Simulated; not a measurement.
All-electron atom: Br XII in [Ar] 3d4 4d2 (not the ground configuration). Calculated with a radial shooting solver on a logarithmic mesh with Libxc functionals: Dirac Kohn-Sham, BLYP, spin-unpolarised, spherical densities, point nucleus; open shells fill j = l - 1/2 first.

X-ray form factor f0, the Fourier transform of the density (f0(0) = 24):

sin(theta)/lambda (1/angstrom),f0 (electrons)
0.05,23.863
0.1,23.465
0.15,22.844
0.2,22.052
0.25,21.146
0.3,20.179
0.4,18.216
0.5,16.348
0.6,14.619
0.8,11.612
1,9.303
1.25,7.419
1.5,6.319
2,4.998

Run time: the calculation behind this took 0.12 s of wall time on one thread (processor not recorded).
